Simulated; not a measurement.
Reactions of H$_{5}$NOSSeSi, SMILES `N[Si](O)(S)[SeH]`.

Computed with an electronic-structure code on PBE0-D4/def2-TZVP structures; ΔE is electronic, products minus reactants. CCSD(T)/CBS is the MP2 limit (def2-TZVPP, def2-QZVPP) plus CCSD(T) − MP2 in def2-TZVPP, frozen cores. This one scheme is used for every species. Functionals use def2-TZVPP. B3LYP here is the variant with VWN-RPA as its local correlation; programs differ in this. def2 core potentials past Kr. For Se, Sn outer-core shells are correlated without core-valence functions, which leaves a few kJ/mol of doubt a bond. Scalar relativity is left out up to krypton. Each species was taken in one conformer, which may not be the lowest.

| reaction | ωB97M-V (kcal/mol) | HF/CBS(def2) (kcal/mol) | B3LYP-D4 (kcal/mol) | r2SCAN-D4 (kcal/mol) | CCSD(T)/CBS(def2) (kcal/mol) |
| --- | --- | --- | --- | --- | --- |
| `N[Si](O)(S)[SeH]` + `F[SiH](F)F` → `F[Si](F)(F)[SeH]` + `N[SiH](O)S` | 4.0 | 3.2 | 4.6 | 4.2 | 4.8 |
| `N[Si](O)(S)[SeH]` + `NCBO` → `NCB(O)[SeH]` + `N[SiH](O)S` | 7.6 | 4.7 | 6.8 | 6.5 | 6.8 |
| `N[Si](O)(S)[SeH]` + `C=CC=[Se]` → `C=CC(=[Se])[SeH]` + `N[SiH](O)S` | 21.7 | 23.4 | 19.9 | 19.7 | 21.5 |
| `N[Si](O)(S)[SeH]` + `N=[CH][AlH][NH2]` → `[NH2][AlH][SeH]` + `N=C[Si](N)(O)S` | -16.6 | -17.8 | -16.0 | -17.1 | -16.7 |
| `N[Si](O)(S)[SeH]` + `C=C[SiH2]O` → `N[SiH](O)S` + `O[SiH2]/C=C/[SeH]` | 25.0 | 24.0 | 23.8 | 24.1 | 24.9 |
| `N[Si](O)(S)[SeH]` + `N=[CH][SnH3]` → `N=C[Si](N)(O)S` + `[SeH][SnH3]` | -10.8 | -13.2 | -10.7 | -10.4 | -10.6 |
| `N[Si](O)(S)[SeH]` + `OPO` → `OP(O)[SeH]` + `N[SiH](O)S` | 10.3 | 10.7 | 8.9 | 8.3 | 10.6 |

Largest T1 diagnostic: 0.018, for `C=CC=[Se]`.

Wall times of runs on species here (5 to 12 atoms): PBE0-D4/def2-TZVPP single point (17 runs), 1.1 to 7 s each on 2 to 4 threads, plus one NVIDIA H100 GPU for one of the runs; PBE0-D4/def2-TZVP vibrational analysis (14 runs), 31 s to 4 min each on 2 to 4 threads. They ran on various AMD EPYC, Arm Neoverse and Intel Xeon processors (where recorded). Some hosts and some GPUs were shared, and the program was a development build.
